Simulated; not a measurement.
The numbers below are computed, except where a source is named.
All-electron atom: No V in [Rn] 5f12. Level of theory: Dirac Kohn-Sham, PBE, spin-unpolarised, spherical densities, finite nucleus; open shells fill j = l - 1/2 first; Fermi nuclear charge, rms radius 5.9 fm (estimated from 0.836 A^(1/3) + 0.57 fm) (a radial shooting solver on a logarithmic mesh with Libxc functionals).

Unscreened Slater integrals over Kohn-Sham orbitals (cm^-1). Large and small components are both included. Empty in this configuration: 6d3/2.

integral,value
"F0(5f7/2,5f7/2)",201260
"F2(5f7/2,5f7/2)",100490
"F4(5f7/2,5f7/2)",65904
"F6(5f7/2,5f7/2)",48511
"F0(5f7/2,5f5/2)",203920
"F2(5f7/2,5f5/2)",101840
"F4(5f7/2,5f5/2)",66821
"G2(5f7/2,5f5/2)",101650
"G4(5f7/2,5f5/2)",66717
"G6(5f7/2,5f5/2)",49129
"F0(5f7/2,6p3/2)",149310
"F2(5f7/2,6p3/2)",62385
"G2(5f7/2,6p3/2)",35956
"G4(5f7/2,6p3/2)",27323
"F0(5f7/2,6p1/2)",168740
"G4(5f7/2,6p1/2)",40242
"F0(5f7/2,6d3/2)",119510
"F2(5f7/2,6d3/2)",39780
"G3(5f7/2,6d3/2)",16017
"G5(5f7/2,6d3/2)",12308
"F0(5f5/2,5f5/2)",206680
"F2(5f5/2,5f5/2)",103330
"F4(5f5/2,5f5/2)",67858
"F0(5f5/2,6p3/2)",150230
"F2(5f5/2,6p3/2)",61561
"G2(5f5/2,6p3/2)",34063
"G4(5f5/2,6p3/2)",26105
"F0(5f5/2,6p1/2)",170110
"G2(5f5/2,6p1/2)",52981
"F0(5f5/2,6d3/2)",119970
"F2(5f5/2,6d3/2)",38873
"G1(5f5/2,6d3/2)",18676
"G3(5f5/2,6d3/2)",14992
"F0(6p3/2,6p3/2)",129170
"F2(6p3/2,6p3/2)",71062
"F0(6p3/2,6p1/2)",138850
"G2(6p3/2,6p1/2)",69111
"F0(6p3/2,6d3/2)",109690
"F2(6p3/2,6d3/2)",56091
"G1(6p3/2,6d3/2)",66376
"G3(6p3/2,6d3/2)",41722
"F0(6p1/2,6p1/2)",152440
"F0(6p1/2,6d3/2)",114610
"G1(6p1/2,6d3/2)",50450
"F0(6d3/2,6d3/2)",97897
"F2(6d3/2,6d3/2)",53100

Time and hardware: the calculation behind this took 0.28 s (wall time) on one thread (processor not recorded).
